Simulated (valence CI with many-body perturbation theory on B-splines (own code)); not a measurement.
**Ladder of approximations for Th48+**

Calculated by configuration interaction combined with many-body perturbation theory (CI+MBPT): six valence electrons over a frozen Dirac-Fock core [Kr], a basis of 7 s, 7 p, 8 d, 6 f, 4 g, 1 h functions for each j, with the one-electron correlation potential Σ1, the two-electron term Σ2, the three-electron term Σ3, Breit, model QED; selected CI, second order for the rest, scaled by the run's own slope (own B-spline code, finite nucleus).

The last digits are not significant, and no measured levels were compared; by estimate large intervals hold to a few tenths of a per cent, small ones and those within an open d or f shell to about a per cent. Among the levels kept, up to 660 cm⁻¹ of a level comes from second order outside the variational space, and about a tenth of that is noise between levels of different J, which matters for small intervals. The list stops below the first excitations out of the core. Only levels of the ground parity were solved; by the run's estimate the other parity begins above the list, which can be wrong where configurations are misplaced.

Each rung adds one term. CI alone is the Dirac-Coulomb CI over the frozen core; QED comes last and gives the full result, which names the levels. Energies are above (4d3/2^4 4d5/2^2) J=4 on the same rung, in eV.

Levels are named by their leading jj configuration (3d3/2^4 stands for four electrons in 3d with j = 3/2), which in mixed levels can hold well under half, so a name can repeat and another be missing. Letters in brackets count levels of one name in rising energy.

| Level | CI alone | Σ1 | Σ2 | Σ3 | Breit | QED | Full |
| --- | --- | --- | --- | --- | --- | --- | --- |
| (4d3/2^4 4d5/2^2) J=2 | 3.81 | 0.000 | +0.020 | -0.163 | +0.127 | 0.000 | 3.80 |
| (4d3/2^4 4d5/2^2) J=0 | 13.17 | +0.004 | +0.343 | -0.309 | +0.258 | +0.003 | 13.47 |
| (4d3/2^3 4d5/2^3) J=3 [a] | 46.41 | +0.163 | +0.380 | +0.029 | -0.762 | +0.123 | 46.35 |
| (4d3/2^3 4d5/2^3) J=4 [a] | 47.24 | +0.162 | +0.241 | +0.002 | -0.836 | +0.122 | 46.93 |
| (4d3/2^3 4d5/2^3) J=1 [a] | 48.75 | +0.163 | +0.501 | -0.073 | -0.654 | +0.123 | 48.81 |
| (4d3/2^3 4d5/2^3) J=5 | 52.13 | +0.165 | -0.042 | -0.118 | -1.020 | +0.122 | 51.24 |
| (4d3/2^3 4d5/2^3) J=6 | 52.76 | +0.166 | -0.166 | -0.126 | -1.161 | +0.122 | 51.60 |
| (4d3/2^3 4d5/2^3) J=2 [a] | 55.11 | +0.163 | +0.189 | -0.336 | -0.774 | +0.122 | 54.48 |
| (4d3/2^3 4d5/2^3) J=3 [b] | 56.07 | +0.165 | +0.101 | -0.226 | -0.854 | +0.123 | 55.38 |
| (4d3/2^3 4d5/2^3) J=0 | 60.13 | +0.163 | -0.068 | -0.350 | -0.762 | +0.121 | 59.23 |
| (4d3/2^3 4d5/2^3) J=1 [b] | 62.72 | +0.166 | +0.056 | -0.386 | -0.619 | +0.123 | 62.06 |
| (4d3/2^3 4d5/2^3) J=4 [b] | 63.50 | +0.168 | +0.034 | -0.405 | -0.888 | +0.124 | 62.53 |
| (4d3/2^3 4d5/2^3) J=2 [b] | 63.49 | +0.169 | +0.133 | -0.377 | -0.754 | +0.125 | 62.78 |
| (4d3/2^3 4d5/2^3) J=3 [c] | 64.08 | +0.166 | -0.041 | -0.428 | -0.764 | +0.122 | 63.13 |
| (4d3/2^2 4d5/2^4) J=2 [a] | 95.90 | +0.324 | +0.861 | -0.140 | -1.526 | +0.245 | 95.66 |
| (4d3/2^2 4d5/2^4) J=0 [a] | 97.07 | +0.322 | +0.968 | -0.093 | -1.449 | +0.243 | 97.07 |
| (4d3/2^2 4d5/2^4) J=4 [a] | 99.76 | +0.326 | +0.586 | -0.215 | -1.718 | +0.245 | 98.98 |
| (4d3/2^2 4d5/2^4) J=3 [a] | 100.83 | +0.324 | +0.543 | -0.215 | -1.610 | +0.244 | 100.11 |
| (4d3/2^2 4d5/2^4) J=5 | 102.53 | +0.328 | +0.349 | -0.215 | -1.873 | +0.245 | 101.37 |
| (4d3/2^2 4d5/2^4) J=6 | 104.99 | +0.330 | +0.156 | -0.302 | -2.049 | +0.245 | 103.37 |
| (4d3/2^2 4d5/2^4) J=3 [b] | 105.50 | +0.329 | +0.419 | -0.353 | -1.692 | +0.246 | 104.45 |
| (4d3/2^2 4d5/2^4) J=1 | 105.83 | +0.324 | +0.443 | -0.411 | -1.544 | +0.243 | 104.89 |
| (4d3/2^2 4d5/2^4) J=4 [b] | 107.99 | +0.327 | +0.277 | -0.370 | -1.817 | +0.244 | 106.65 |
| (4d3/2^2 4d5/2^4) J=2 [b] | 108.30 | +0.326 | +0.389 | -0.545 | -1.666 | +0.244 | 107.05 |
| (4d3/2^2 4d5/2^4) J=2 [c] | 113.92 | +0.326 | +0.663 | -0.615 | -1.552 | +0.245 | 112.98 |
| (4d3/2^2 4d5/2^4) J=4 [c] | 116.78 | +0.329 | +0.253 | -0.549 | -1.690 | +0.246 | 115.37 |
| (4d3/2^2 4d5/2^4) J=2 [d] | 125.08 | +0.327 | +0.160 | -0.787 | -1.531 | +0.244 | 123.49 |
| (4d3/2^2 4d5/2^4) J=0 [b] | 133.95 | +0.328 | +0.323 | -1.009 | -1.389 | +0.244 | 132.44 |
| (4d3/2 4d5/2^5) J=1 | 149.11 | +0.485 | +1.451 | -0.403 | -2.315 | +0.367 | 148.69 |
| (4d3/2 4d5/2^5) J=4 | 156.54 | +0.488 | +1.000 | -0.522 | -2.597 | +0.368 | 155.28 |
| (4d3/2 4d5/2^5) J=2 | 159.02 | +0.487 | +1.005 | -0.695 | -2.432 | +0.367 | 157.75 |

The middle columns are the shifts that each term adds.

Problem. How does the ionisation energy move along the ladder, and which term matters most?

Solution. CI alone 2664.1, + Σ1 2666.9, + Σ2 2671.3, + Σ3 2671.3, + Breit 2670.0, + QED 2670.1 eV. The largest step is Σ2, 4.4 eV. NIST lists 2669 ± 4 eV (theoretical).

The run behind this took 20 min (wall time) on one thread of Intel Xeon at 2.3 GHz. The host was shared, so the time is rough.
